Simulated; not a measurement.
The gradient vanishes at this geometry of [AlH3]+.

```xyz
4

Al     0.0941     0.2841     0.2860
H      0.7068    -0.7246     1.3459
H     -0.4371     1.5390    -0.5261
H     -0.3638    -1.0987    -1.1057
```
Charge +1, spin multiplicity 2.

Problem. Minimum or saddle, according to PBE/cc-pVDZ, unrestricted?

Solution. First-order saddle, 76i cm⁻¹. Harmonic wavenumbers (cm⁻¹): 76i, 521, 528, 632, 1868, 1951. The lowest imaginary mode moves mainly H4, H3, H2. Stepping along it and relaxing lowers the energy by 2.06 kcal/mol: it rearranges (formed Al1–H4) (that point against this one: Al–H 1.57/1.70 against 1.59/2.01 Å; sorted bond angles differing by up to 51°, perhaps another electronic state), and the point group is then C2v (minimum). At the final point <S²> = 0.76.
